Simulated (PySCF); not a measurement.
From a computed spectrum to the compound

A species of 5 atoms with charge 1 has these harmonic modes (PBE0, small Gaussian bases with core potentials, PySCF 2.14.0):

```json
{"cm⁻¹": "44", "km/mol": "8.7", "symmetry": "a1"}
{"cm⁻¹": "117", "km/mol": "8.4", "symmetry": "b1"}
{"cm⁻¹": "119", "km/mol": "0.0", "symmetry": "a2"}
{"cm⁻¹": "134", "km/mol": "3.1", "symmetry": "b2"}
{"cm⁻¹": "197", "km/mol": "2.3", "symmetry": "a1"}
{"cm⁻¹": "409", "km/mol": "39.6", "symmetry": "a1"}
{"cm⁻¹": "410", "km/mol": "135.7", "symmetry": "b2"}
{"cm⁻¹": "2268", "km/mol": "346.2", "symmetry": "b2"}
{"cm⁻¹": "2274", "km/mol": "91.2", "symmetry": "a1"}
```

Task: Which species is it, and in which structure?

Result: [Eu(CN)2]+ (singlet in the valence; each metal's 4f electrons, 6 of them, lie in its core potential, out of spins and levels):
```xyz
5

Eu    0.0000    0.0000   -0.4107
C     1.8813    0.0000    0.8847
N     2.8840    0.0000    1.4841
C    -1.8813    0.0000    0.8847
N    -2.8840    0.0000    1.4841
```
Ideal gas at 298.15 K and 1 bar: S = 379.1 J/(mol K), Cp = 85.6 J/(mol K), H − H(0 K) = 20.6 kJ/mol (rigid rotor, harmonic modes, spin degeneracy alone, that of the 4f electrons in the core included; the modes under 60 cm⁻¹ make these uncertain). An lcecp potential fixes the number of 4f electrons, so in runs with it no electron can move into or out of that shell.
 The answer isn't unique; the calculation gave this one.

The PySCF run behind this (5 atoms in its input) took 23 s of wall time on 2 threads of Intel Xeon 6975P-C (Granite Rapids). The host was shared with other jobs.
